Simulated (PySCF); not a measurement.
GaH₂Br, SMILES [Br][GaH2]. Heavy atoms are numbered as in [GaH2:1][Br:4]. Hydrogens are named by the atom that carries them.

Geometry: B3LYP-D3(BJ)/def2-TZVP.

Computed with HF/def2-TZVPD (PySCF).

Atomic charges (e), one atom of each kind:

| atom | IAO | meta-Löwdin |
|---|---|---|
| Ga1 (GaH2) | 0.70 | … |
| H on Ga1 | -0.18 | … |
| Br4 | -0.33 | … |

Task: What belongs in the gaps? (An estimate is asked for; the answer gives what the named calculation found.)

Result: 
- Ga1 (GaH2), meta-Löwdin: 0.57
- H on Ga1, meta-Löwdin: -0.11
- Br4, meta-Löwdin: -0.35
